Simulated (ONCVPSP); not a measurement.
Configuration tests for As (ONCV)

ONCVPSP 4.0.1 input, shortened (lines: element, Z, core and valence counts, functional; n l f; lmax; l rc ep ncon nbas qcut; lloc lpopt rc5 dvloc0; l nproj debl; icmod fcfact rcfact), LDA (Perdew-Zunger), scalar-relativistic:

```
  As 33.00    5    3        3      upf
    1    0    2.00
    2    0    2.00
    2    1    6.00
    3    0    2.00
    3    1    6.00
    3    2   10.00
    4    0    2.00
    4    1    3.00
    3
    0    1.50    0.00    3    7    3.50
    1    1.70    0.00    4    7    5.20
    2    0.95    0.00    3    8   14.40
    3    1.40    0.13    3    7    7.70
    4    5    0.70    1.00
    0    2    2.20
    1    2    3.30
    2    2    3.10
    3    2    1.00
    4    0.40    0.00
```

Energies are relative to the spin-unpolarised reference configuration 3d10 4s2 4p3; without spin polarisation the order of configurations can differ from experiment.

```csv
valence configuration,charge,ΔE all-electron (eV),error AE − PS (meV)
3d10 4s2 4p2,+1,9.325,-0.9
3d10 4s2 4p1,+2,27.488,-0.6
3d10 4s2 4p0,+3,55.528,+4.2
3d10 4s2 4p2.5,+0.5,3.637,-0.4
```

Levels in the configuration 3d10 4s2 4p2.5:

```json
{"level": "3d", "all-electron (eV)": "-45.529", "pseudo (eV)": "-45.509"}
{"level": "4s", "all-electron (eV)": "-18.967", "pseudo (eV)": "-18.963"}
{"level": "4p", "all-electron (eV)": "-9.267", "pseudo (eV)": "-9.267"}
```

Note: ghosts flagged at negative energy: s at -164.5 eV; GHOST(+) flagged for p at 80.4 eV. A true bound ghost makes a file unfit for plane-wave use.

The ONCVPSP run behind this took 4.2 s of wall time on one thread (processor not recorded).
